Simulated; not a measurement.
fac-V(acnac)3 (C₁₅H₂₄N₃O₃V). The state is a triplet with charge 0. Geometry PBE-D4/def2-SVP, basis def2-TZVP.

```xyz
46

V    -0.138    0.055    0.241
O    -1.034    1.805    0.241
C    -0.517    2.973    0.440
C    -1.332    4.133   -0.083
C     0.690    3.197    1.116
C     1.433    2.165    1.769
C     2.509    2.578    2.750
N     1.163    0.884    1.577
H    -0.856    5.113    0.107
H    -1.490    4.008   -1.175
H    -2.338    4.118    0.383
H     1.011    4.237    1.274
H     3.113    3.417    2.351
H     3.190    1.737    2.990
H     2.053    2.934    3.699
H     1.699    0.256    2.189
O    -1.371   -0.660   -1.115
C    -1.268   -0.732   -2.395
C    -2.435   -1.382   -3.104
C    -0.167   -0.251   -3.132
C     0.958    0.397   -2.563
C     2.048    0.913   -3.477
N     1.092    0.580   -1.247
H    -2.296   -1.438   -4.200
H    -2.588   -2.406   -2.703
H    -3.364   -0.816   -2.883
H    -0.190   -0.364   -4.225
H     1.823    0.727   -4.544
H     3.021    0.432   -3.239
H     2.185    2.007   -3.338
H     1.951    1.088   -0.995
O    -1.316   -0.664    1.686
C    -1.596   -1.870    2.010
C    -2.797   -2.049    2.910
C    -0.831   -2.990    1.613
C     0.377   -2.889    0.885
C     1.207   -4.137    0.666
N     0.828   -1.734    0.396
H    -2.961   -3.103    3.205
H    -2.673   -1.429    3.822
H    -3.703   -1.671    2.392
H    -1.135   -3.982    1.974
H     0.729   -5.038    1.091
H     2.209   -4.024    1.133
H     1.371   -4.306   -0.419
H     1.737   -1.823   -0.074
```

```json
{"run": "A", "HOMO (eV)": "-4.96", "LUMO (eV)": "-1.21"}
{"run": "B", "HOMO (eV)": "-3.13", "LUMO (eV)": "-2.62"}
{"run": "C", "HOMO (eV)": "-3.47", "LUMO (eV)": "-2.46"}
{"run": "D", "HOMO (eV)": "-7.85", "LUMO (eV)": "2.76"}
{"run": "E", "HOMO (eV)": "-3.63", "LUMO (eV)": "-2.41"}
```

Single mean-field runs in def2-TZVP are fitted with def2-universal-jkfit.

HOMO and LUMO are taken over both spins.

Task: The runs used B97M-V, HF, PBE, PBE0, r2SCAN. Estimate which is which.

Result: A PBE0 (25 % exact exchange); B PBE (0 % exact exchange); C r2SCAN (0 % exact exchange); D HF (100 % exact exchange); E B97M-V (0 % exact exchange). Exact exchange lowers occupied and raises empty levels; among semilocal functionals meta-GGAs tend to open the gap a little, and such runs are hard to tell apart. The gap grows from 0.51 eV (PBE) to 10.61 eV (HF).

Timing: 5 timed runs behind this (inputs of 46 atoms) took 11 to 19 s of wall time each (median 16 s), on one NVIDIA H100 GPU, with 2 threads of AMD EPYC 7R13. Of these: PBE-D4/def2-TZVP single point, 11 s; B97M-V/def2-TZVP single point, 19 s. Launch command: `dft run in.yaml --threads 2 --pin off --events-out ev --progress --plain --max-ram 20480MiB --backend cuda --devices 0, --max-vram 18GiB`. This isn't a like-for-like benchmark. The hosts and some GPUs were shared with other jobs. The program was a development build.
